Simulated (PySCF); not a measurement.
CH$_{7}$OPSi (SMILES CO[SiH2]P), singlet, geometry from GFN2-xTB; TPSS/6-31G (PySCF).

A correct input:

Input for PySCF:
```python
from pyscf import gto, scf, dft

mol = gto.M(
    atom='''
Si    0.207554    0.921804   -0.175013
P     1.428067   -0.834593    0.520712
O    -1.252713    0.397402   -0.641000
C    -2.083623   -0.536788   -0.019842
H     0.617692    1.576908   -1.408236
H     0.138434    1.836850    0.971345
H     2.605361   -0.126244    0.654069
H     1.763590   -1.280709   -0.745501
H    -2.653764   -0.062435    0.782609
H    -2.773922   -0.927534   -0.768641
H    -1.500713   -1.361671    0.400901
''',
    basis='6-31g',
    charge=0,
    spin=0,
    verbose=4,
)

mf = dft.RKS(mol)
mf.xc = 'tpss'
mf.kernel()
```

It converges to -748.31110 Eh.

Edit:
```diff
 mf = dft.RKS(mol)
-mf.xc = 'tpss'
+mf.xc = 'tpss,'
 mf.kernel()
```

Q: What does the program do after this edit?

A: A comma was put behind the name, which keeps the exchange part alone. The run ends without an error, but with the wrong result: -746.53713 Eh against -748.31110 Eh for the correct input (1113.2 kcal/mol). Signs: functional in use tpss, in place of tpss.

Edit:
```diff
 mf = dft.RKS(mol)
-mf.xc = 'tpss'
+mf.xc = ',tpss'
 mf.kernel()
```

Q: What does the program do after this edit?

A: A comma was put ahead of the name, which keeps the correlation part alone. The run ends without an error, but with the wrong result: -690.11761 Eh against -748.31110 Eh for the correct input (58.19 Eh). Signs: functional in use ,tpss in place of tpss.
